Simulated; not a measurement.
Reactions of `C[S][Al]([OH])[SiH3]`.

Calculated with an electronic-structure code (gas phase, PBE0-D4/def2-TZVP geometries, no zero-point term in ΔE). CCSD(T)/CBS adds triple-zeta CCSD(T) − MP2 to the extrapolated MP2 energy (def2 sets, frozen cores). This one scheme is used for every species. Functionals use def2-TZVPP. For Ge outer-core shells are correlated without core-valence functions, which leaves a few kJ/mol of doubt a bond. Scalar relativity is left out up to krypton. One conformer a species, not always the lowest.

```json
{"reaction": "`C[S][Al]([OH])[SiH3]` + `[SiH3]SS` → `[SiH3]SS[SiH3]` + `C[S][AlH][OH]`", "CCSD(T)/CBS(def2) (kJ/mol)": "-52"}
{"reaction": "`C[S][Al]([OH])[SiH3]` + `[OH][GeH]([F])[F]` → `[F][GeH]([F])[O][SiH3]` + `C[S][AlH][OH]`", "CCSD(T)/CBS(def2) (kJ/mol)": "-88"}
{"reaction": "`C[S][Al]([OH])[SiH3]` + `CCB(O)O` → `CCB(O)O[SiH3]` + `C[S][AlH][OH]`", "CCSD(T)/CBS(def2) (kJ/mol)": "-78"}
{"reaction": "`C[S][Al]([OH])[SiH3]` + `CC(C)C=O` → `O=[CH][Al]([OH])[SiH3]` + `CSC(C)C`", "CCSD(T)/CBS(def2) (kJ/mol)": "166"}
{"reaction": "`C[S][Al]([OH])[SiH3]` + `CO[Si](F)(F)F` → `C[O][Al]([OH])[SiH3]` + `CS[Si](F)(F)F`", "CCSD(T)/CBS(def2) (kJ/mol)": "?"}
{"reaction": "`C[S][Al]([OH])[SiH3]` + `CC1=C(F)C1` → `C[S][Al]([F])[SiH3]` + `CC1=C(O)C1`", "CCSD(T)/CBS(def2) (kJ/mol)": "-73"}
{"reaction": "`C[S][Al]([OH])[SiH3]` + HCl → `[OH][Al]([SiH3])[Cl]` + CH₃SH", "CCSD(T)/CBS(def2) (kJ/mol)": "?"}
{"reaction": "`C[S][Al]([OH])[SiH3]` + `OBF` → `[OH][Al]([F])[SiH3]` + `CSBO`", "CCSD(T)/CBS(def2) (kJ/mol)": "-3"}
{"reaction": "`C[S][Al]([OH])[SiH3]` + `Cl[SiH](Cl)Cl` → `[OH][Al]([SiH3])[Cl]` + `CS[SiH](Cl)Cl`", "CCSD(T)/CBS(def2) (kJ/mol)": "?"}
{"reaction": "`C[S][Al]([OH])[SiH3]` + `C=C(N)[SiH3]` → `C=C(N)[SiH2][SiH3]` + `C[S][AlH][OH]`", "CCSD(T)/CBS(def2) (kJ/mol)": "8"}
```

Q: Fill in the missing values. (Estimate.)

A: the program gave: `C[S][Al]([OH])[SiH3]` + `CO[Si](F)(F)F` → `C[O][Al]([OH])[SiH3]` + `CS[Si](F)(F)F`: +32.9 kJ/mol; `C[S][Al]([OH])[SiH3]` + HCl → `[OH][Al]([SiH3])[Cl]` + CH₃SH: -59.3 kJ/mol; `C[S][Al]([OH])[SiH3]` + `Cl[SiH](Cl)Cl` → `[OH][Al]([SiH3])[Cl]` + `CS[SiH](Cl)Cl`: -31.0 kJ/mol.

Largest T1 diagnostic: 0.016, for `O=[CH][Al]([OH])[SiH3]`.

Wall-clock times of runs on species here (2 to 15 atoms): PBE0-D4/def2-TZVPP single point (27 runs), 0.2 to 22 s each on 2 to 4 threads, plus one NVIDIA H100 GPU for one of the runs; PBE0-D4/def2-TZVP relaxation (27 runs), 0.65 s to 1.8 min each on 2 to 4 threads, plus one NVIDIA H100 GPU for one of the runs; CCSD(T)/def2-TZVPP single point (26 runs), 0.25 s to 17 min each on 2 to 4 threads, plus one NVIDIA H100 GPU for 3 of the runs; PBE0-D4/def2-TZVP vibrational analysis (21 runs), 1.5 s to 8.4 min each on 2 to 4 threads. They ran on various AMD EPYC, Arm Neoverse and Intel Xeon processors (where recorded). Some hosts and some GPUs were shared with other jobs. The program was a development build.
